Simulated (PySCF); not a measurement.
Al₂Cl₆, quintet, at a GFN2-xTB geometry of the parent state (such geometries of metal compounds can be far from the true shape) (a higher spin typed on purpose: for a closed-shell molecule this is an excited state); DF-SVWN5/6-31G (PySCF).

Input for PySCF:
```python
from pyscf import gto, scf, dft

mol = gto.Mole()
mol.atom = '''
    Al    1.62432761   -0.00083972    0.00205142
    Al   -1.62432761    0.00083972   -0.00205142
    Cl    0.00080221    1.55345409    0.00069310
    Cl    2.46850323   -0.00209764    1.84436759
    Cl    2.47315482   -0.00045702   -1.83812661
    Cl   -0.00080221   -1.55345409   -0.00069310
    Cl   -2.47315482    0.00045702    1.83812661
    Cl   -2.46850323    0.00209764   -1.84436759
'''
mol.basis = '6-31g'
mol.spin = 4
mol.verbose = 4
mol.build()

mf = dft.UKS(mol)
mf.xc = 'lda,vwn'
mf = mf.density_fit(auxbasis='def2-universal-jkfit')
mf.kernel()
```

It wrote (shortened):

```
PySCF version 2.14.0

[INPUT] verbose = 4
[INPUT] num. atoms = 8
[INPUT] num. electrons = 128
[INPUT] charge = 0
[INPUT] spin (= nelec alpha-beta = 2S) = 4
[INPUT] symmetry False subgroup None
[INPUT] Mole.unit = angstrom
[INPUT] Symbol           X                Y                Z      unit          X                Y                Z       unit  Magmom
[INPUT]  1 Al     1.624327610000  -0.000839720000   0.002051420000 AA    3.069534319469  -0.001586840821   0.003876621966 Bohr   0.0
[INPUT]  2 Al    -1.624327610000   0.000839720000  -0.002051420000 AA   -3.069534319469   0.001586840821  -0.003876621966 Bohr   0.0
[INPUT]  3 Cl     0.000802210000   1.553454090000   0.000693100000 AA    0.001515957194   2.935602777185   0.001309769177 Bohr   0.0
[INPUT]  4 Cl     2.468503230000  -0.002097640000   1.844367590000 AA    4.664795042304  -0.003963965108   3.485349618124 Bohr   0.0
[INPUT]  5 Cl     2.473154820000  -0.000457020000  -1.838126610000 AA    4.673585273448  -0.000863642633  -3.473555875175 Bohr   0.0
[INPUT]  6 Cl    -0.000802210000  -1.553454090000  -0.000693100000 AA   -0.001515957194  -2.935602777185  -0.001309769177 Bohr   0.0
[INPUT]  7 Cl    -2.473154820000   0.000457020000   1.838126610000 AA   -4.673585273448   0.000863642633   3.473555875175 Bohr   0.0
[INPUT]  8 Cl    -2.468503230000   0.002097640000  -1.844367590000 AA   -4.664795042304   0.003963965108  -3.485349618124 Bohr   0.0

nuclear repulsion = 1169.02435268209
number of shells = 56
number of NR pGTOs = 368
number of NR cGTOs = 104
basis = 6-31g
ecp = {}

******** <class 'pyscf.df.df_jk.DFUKS'> ********
method = DFUKS
initial guess = minao
damping factor = 0
level_shift factor = 0
DIIS = <class 'pyscf.scf.diis.CDIIS'>
diis_start_cycle = 1
diis_space = 8
diis_damp = 0
SCF conv_tol = 1e-09
SCF conv_tol_grad = None
SCF max_cycles = 50
direct_scf = False
number electrons alpha = 66  beta = 62
XC library pyscf.dft.libxc version 7.1.2
    S. Lehtola, C. Steigemann, M. J. T. Oliveira, and M. A. L. Marques,  SoftwareX 7, 1–5 (2018)
XC functionals = lda,vwn
    P. A. M. Dirac,  Math. Proc. Cambridge Philos. Soc. 26, 376 (1930)
    F. Bloch,  Z. Phys. 57, 545 (1929)
    S. H. Vosko, L. Wilk, and M. Nusair,  Can. J. Phys. 58, 1200 (1980)
radial grids:
    Treutler-Ahlrichs [JCP 102, 346 (1995); DOI:10.1063/1.469408] (M4) radial grids

becke partition: Becke, JCP 88, 2547 (1988); DOI:10.1063/1.454033
pruning grids: <function nwchem_prune>
grids dens level: 3
symmetrized grids: False
atomic radii adjust function: <function treutler_atomic_radii_adjust>
small_rho_cutoff = 0
Set gradient conv threshold to 3.16228e-05
tot grids = 151640
init E= -3236.2848287533

cycle= 1 E= -3234.59856074117  delta_E= 1.69  |g|= 0.332  |ddm|= 4.84

cycle= 2 E= -3234.10060860443  delta_E= 0.498  |g|= 0.84  |ddm|= 4.65

cycle= 3 E= -3234.6995779563  delta_E= -0.599  |g|= 0.127  |ddm|=  4.4

cycle= 4 E= -3234.69911256549  delta_E= 0.000465  |g|= 0.11  |ddm|= 0.424

cycle= 5 E= -3234.71076655654  delta_E= -0.0117  |g|= 0.018  |ddm|= 0.33

cycle= 6 E= -3234.70399035801  delta_E= 0.00678  |g|= 0.0781  |ddm|= 0.24

cycle= 7 E= -3234.71076326581  delta_E= -0.00677  |g|= 0.0161  |ddm|= 0.261

cycle= 8 E= -3234.71105572544  delta_E= -0.000292  |g|= 0.00144  |ddm|= 0.047

cycle= 9 E= -3234.71105762989  delta_E= -1.9e-06  |g|= 0.000531  |ddm|= 0.0051

cycle= 10 E= -3234.71105608881  delta_E= 1.54e-06  |g|= 0.00112  |ddm|= 0.0246

cycle= 11 E= -3234.71105666389  delta_E= -5.75e-07  |g|= 0.001  |ddm|= 0.00865

cycle= 12 E= -3234.71105793864  delta_E= -1.27e-06  |g|= 0.00011  |ddm|= 0.0174

cycle= 13 E= -3234.71105796783  delta_E= -2.92e-08  |g|= 2.88e-05  |ddm|= 0.00364

cycle= 14 E= -3234.71105796379  delta_E= 4.04e-09  |g|= 6.74e-05  |ddm|= 0.000208

cycle= 15 E= -3234.71105796856  delta_E= -4.78e-09  |g|= 1.07e-05  |ddm|= 0.000163

cycle= 16 E= -3234.71105796868  delta_E= -1.15e-10  |g|= 2.47e-06  |ddm|= 3.94e-05

Extra cycle  E= -3234.71105796793  delta_E= 7.44e-10  |g|= 2.58e-05  |ddm|= 9.57e-05
converged SCF energy = -3234.71105796793  <S^2> = 6.0012699  2S+1 = 5.000508
```
